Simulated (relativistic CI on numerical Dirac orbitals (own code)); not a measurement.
# Slater and spin-orbit integrals, Rf CIV

These numbers are calculated, not measured: Dirac equation for one electron, model QED (radiative potential, 1s self-energy scaled to tabulated hydrogen-like ionisation energies) (own radial code, finite nucleus).

Slater integrals F^k, G^k are unscaled and averaged over j, outside the closed core (none); ζ comes from projecting the Hamiltonian with its Breit term on Σ l·s of the shell.

- 2p: ζ(2p) = 4.544e+07 cm⁻¹; <r>(2p) = 0.04151, <r^2>(2p) = 0.002153 (bohr units).
- 3p: ζ(3p) = 1.3552e+07 cm⁻¹; <r>(3p) = 0.1069, <r^2>(3p) = 0.01343 (bohr units).
- 3d: ζ(3d) = 1.8759e+06 cm⁻¹; <r>(3d) = 0.09612, <r^2>(3d) = 0.01064 (bohr units).

Averages of the first 10 configurations, taken without configuration mixing, which lowers the lowest level and can move excited configurations by several eV; other configurations of the list can lie among them:

```
Configuration  Parity  States  Average energy above the lowest level (eV)
           1s    even       2                                           0
           2s    even       2                                      130679
           2p     odd       6                                      136126
           3s    even       2                                      157477
           3p     odd       6                                      159103
           3d    even      10                                      160287
           4s    even       2                                      166475
           4p     odd       6                                      167149
           4d    even      10                                      167644
           4f     odd      14                                      167809
```

Cost: a run of the calculation behind this took 1.5 s (wall time) on one thread (processor not recorded).
